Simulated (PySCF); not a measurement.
Finite-field polarisability of Si- (silicon, charge -1)

[Ne] 3s2 3p3, high-spin 4S determinant. Computed with PySCF 2.14 in aug-cc-pV(Q+d)Z (7s6p5d3f2g, 89 functions), with the non-relativistic Hamiltonian (point nucleus). Frozen: [Ne]. Energy changes in a uniform field (μhartree):

```csv
axis,F (au),HF,MP2,CCSD,CCSD(T)
x,0.0013,-100.820,-100.617,-102.507,-104.113
x,0.0026,-404.464,-403.378,-411.089,-417.513
```

(1) Derive α along x at CCSD(T) from the two fields.

(2) And the mean polarisability at each level?

The polarisability of an anion needs two sets of diffuse s and p functions; this basis lacks them, so these values show the method and not the converged property.

Results:

(1) With ΔE = −αF²/2 − γF⁴/24, α = −(16 ΔE(F) − ΔE(2F))/(6F²) = 123.1 bohr³.

(2) HF 119.2, MP2 119.0, CCSD 121.2, CCSD(T) 123.1 bohr³.
